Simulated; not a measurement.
Start from `C[SiH2]C(F)(F)F` and change one atom or group to get `FC(F)(F)C[O][GaH2]`.

PBE0-D4/def2-TZVP geometries, multiplicity 1. Each molecule was computed in one conformer, which needn't be the lowest.

Scalar relativity is left out up to krypton.

```json
{"property": "HOMO–LUMO gap (B3LYP/def2-TZVPP) / eV", "`C[SiH2]C(F)(F)F`": "9.20"}
{"property": "size of the dipole moment (PBE/def2-TZVPP) / D", "`C[SiH2]C(F)(F)F`": "2.49"}
{"property": "LUMO energy (ωB97M-V/def2-TZVPP) / eV", "`C[SiH2]C(F)(F)F`": "1.89"}
{"property": "size of the dipole moment (B3LYP/def2-TZVPP) / D", "`C[SiH2]C(F)(F)F`": "2.70"}
{"property": "LUMO energy (PBE0/def2-TZVPP) / eV", "`C[SiH2]C(F)(F)F`": "0.37"}
{"property": "HOMO–LUMO gap (PBE0/def2-TZVPP) / eV", "`C[SiH2]C(F)(F)F`": "9.66"}
```

(1) What does the change do to each property? (Best estimate.)

Answers

(1) The program gave:
| property | `FC(F)(F)C[O][GaH2]` | shift |
| --- | --- | --- |
| HOMO–LUMO gap (B3LYP/def2-TZVPP) / eV | 6.56 | -2.64 |
| size of the dipole moment (PBE/def2-TZVPP) / D | 2.01 | -0.48 |
| LUMO energy (ωB97M-V/def2-TZVPP) / eV | 0.23 | -1.66 |
| size of the dipole moment (B3LYP/def2-TZVPP) / D | 2.23 | -0.47 |
| LUMO energy (PBE0/def2-TZVPP) / eV | -1.47 | -1.84 |
| HOMO–LUMO gap (PBE0/def2-TZVPP) / eV | 7.07 | -2.59 |

With PBE0 the HOMO rises by 0.75 eV and the LUMO falls by 1.84 eV, so the gap narrows by about 2.59 eV. PBE moves the HOMO by 0.72 eV and ωB97M-V by 0.69 eV. Dipoles are sizes alone; their direction can turn.

B3LYP here is the variant with VWN-RPA as its local correlation; programs differ in this.

Positive LUMOs are unbound, so they and the gaps depend on the basis.

Wall-clock times of runs on species here (11 atoms): PBE0-D4/def2-TZVPP single point (2 runs), 3.3 to 4.5 s each; B97M-V/def2-TZVPP single point (2 runs), 9.5 to 14 s each; wB97M-V/def2-TZVPP single point (2 runs), 13 to 16 s each; PBE0-D4/def2-TZVP relaxation (2 runs), 26 s to 2 min each; PBE0-D4/def2-TZVP vibrational analysis (2 runs), 3.1 to 4.6 min each. They ran on 4 threads of Arm Neoverse V1 or Arm Neoverse V2. The hosts were shared with other jobs. The program was a development build.
